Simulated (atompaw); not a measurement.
## What one change does to a pseudopotential (americium (Am), PAW (atompaw))

atompaw 4.2.0.5 input, output lines left out:

```
Am 95
GGA-PBE loggrid 2001 logderivrange -6 5 276
7 7 6 5 0 0
7 0 0
7 1 0
6 2 0
5 3 6
0 0 0
c
c
c
c
c
v
v
c
c
c
c
v
v
c
c
c
v
c
v
3
3.00 2.30 2.90 2.65
n
n
y
-1.4
n
y
-1.3
n
custom polynom gramschmidtortho besselshape
4 0.5 vpsmatchnc
2.20
2.15
2.90
3.00
3.00
3.00
1.00
1.00
```

All-electron outer shells of the reference configuration (PBE, non-relativistic, ld1.x):

```tsv
shell	level (eV)	outermost node (bohr)	outermost maximum (bohr)
5p	-238.34	0.41	0.70
5d	-144.19	0.41	0.75
6s	-61.18	0.84	1.45
6p	-46.00	0.88	1.58
5f	-36.34	0.40	0.90
6d	-24.05	0.99	2.03
7s	-19.86	1.86	3.31
7p	-15.88	2.08	3.75
```

Change: all radii scaled by about 1.11 (s 2.44, p 3.22, d 3.34, f 1.12 bohr); local potential vpsmatchnc scheme with l = 4 at 0.5 Ry, radius 3.22 bohr; augmentation besselshape compensation charge, radius 2.56 bohr; PAW radius 3.34 bohr; waves and projectors: custom polynom gramschmidtortho; core correction smooth core density matched at 2.96 bohr.

Cutoffs: the cutoffs (Ry, on a coarse ladder) from which the occupation-weighted sum of valence levels, in a spherical-Bessel basis at the reference potential, stays within 10 and 1 mRy of its value at 400 Ry; they do not see the model core or the augmentation charge, which bear on the density cutoff.

Problem. What does the change do?

Solution. The potential gets softer (160 Ry and 260 Ry → 140 Ry and 230 Ry); the bound ghost in s disappears. A larger radius leaves more room for a smooth pseudo-wave, so fewer plane waves are needed.

| quantity | base | changed |
| --- | --- | --- |
| cutoff, loose | 160 Ry | 140 Ry |
| cutoff, tight | 260 Ry | 230 Ry |
| loose cutoff by channel (10 mRy a level) | s 8 Ry, p 8 Ry, f 100 Ry | s 8 Ry, p 6 Ry, f 90 Ry |
| bound ghosts | s | none |
| lowest overlap eigenvalue by channel | s 0.04, p 0.77, d 0.90, f 1.00 | s 0.09, p 0.71, d 0.89, f 1.00 |

 A true bound ghost makes a file unfit for plane-wave use even where its test errors are small: the radial tests pick states by their node count and pass the ghost by. The cutoffs see the waves, projectors and local potential, not the compensation charge or the core.

Cost: two timed runs behind this took 1.4 s of wall time each, on one thread (processor not recorded).
